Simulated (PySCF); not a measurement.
## Shieldings and the share of exact exchange

Molecule: `[SiH3][S][GeH2][GeH2][SiH3]`, Ge2H10SSi2.

Mapped SMILES: `[SiH3:1][S:2][GeH2:3][GeH2:4][SiH3:5]`. Each H is labelled by its parent atom.

GIAO shieldings (ppm, equivalent atoms averaged) in PySCF 2.14 on the PBE0-D3(BJ)/def2-SVP geometry, basis pcSseg-1, gas phase, non-relativistic:

```tsv
functional	exact exchange (%)	σ(Si1)	σ(Si5)	σ(S2)	σ(Ge3)
BLYP	0	375.3	424.2	756.7	1362.2
BP86	0	384.1	436.0	776.7	1384.7
PBE	0	386.3	439.2	783.0	1395.1
B3LYP	20	387.6	436.3	791.5	1419.0
PBE0	25	401.2	453.1	822.8	1463.8
mPW1PW91	25	398.9	449.7	818.4	1455.4
HF	100	440.4	483.3	900.2	1631.1
```

Problem. Fit each shielding as a line in the percentage of exact exchange.

Solution. σ(Si1) = 382.0 + 0.59 x (rms 4.3 ppm); σ(Si5) = 433.7 + 0.51 x (rms 5.9 ppm); σ(S2) = 775.8 + 1.29 x (rms 11.1 ppm); σ(Ge3) = 1383.4 + 2.51 x (rms 13.1 ppm). The functionals also differ in their semilocal parts, which the line can't hold; Hartree–Fock has no correlation at all.

Problem. What does the line predict for BHandHLYP (50 %), and what does the run give?

Solution. σ(Si1): 411.5 predicted, 406.4 computed; σ(Si5): 459.2 predicted, 453.6 computed; σ(S2): 840.3 predicted, 835.8 computed; σ(Ge3): 1508.9 predicted, 1501.5 computed ppm.

Time and hardware: 8 timed runs behind this (inputs of 15 atoms) needed 24 to 46 s of wall time each (median 38 s), on one thread (processor not recorded). Of these: HF/pcSseg-1 NMR shielding, 24 s; B3LYP/pcSseg-1 NMR shielding, 34 s; PBE0/pcSseg-1 NMR shielding, 38 s; BHandHLYP/pcSseg-1 NMR shielding, 38 s; BP86/pcSseg-1 NMR shielding, 45 s; PBE/pcSseg-1 NMR shielding, 46 s. This isn't a like-for-like benchmark.
